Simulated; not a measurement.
`C=N[SiH2]S` + `C[NH][Al]([NH2])[OH]` → `C=N[SiH2]NC` + `[NH2][Al]([OH])[SH]`  (redistribution)

Program: an electronic-structure code. Geometries: PBE0-D4/def2-TZVP. ΔE: electronic, gas phase. CCSD(T)/CBS is the MP2 limit (def2-TZVPP, def2-QZVPP) plus CCSD(T) − MP2 in def2-TZVPP, frozen cores. Each species was taken in one conformer, which may not be the lowest.

```tsv
species	CCSD(T)/def2-TZVPP energy (Eh)
`C=N[SiH2]S`	-782.51535
`C[NH][Al]([NH2])[OH]`	-468.85330
`C=N[SiH2]NC`	-479.28435
`[NH2][Al]([OH])[SH]`	-772.09604
```

Task: Work out ΔE.

Result: ΔE = (-479.28435) + (-772.09604) − (-782.51535) − (-468.85330) = -0.01174 Eh = -30.8 kJ/mol. CCSD(T)/CBS gives -29.7 kJ/mol.

Largest T1 diagnostic among the species: 0.013.

In def2-TZVPP, CCSD(T) changes the Hartree–Fock value by +4.6 kJ/mol (the triples alone add +0.3 kJ/mol) and MP2 changes it by +4.6 kJ/mol.

Wall times of runs on species here: CCSD(T)/def2-TZVPP single point (4 runs), 20 s to 3.7 min each. They ran on 2 to 4 threads of various Arm Neoverse and Intel Xeon processors (where recorded). Some shared hosts; development build.
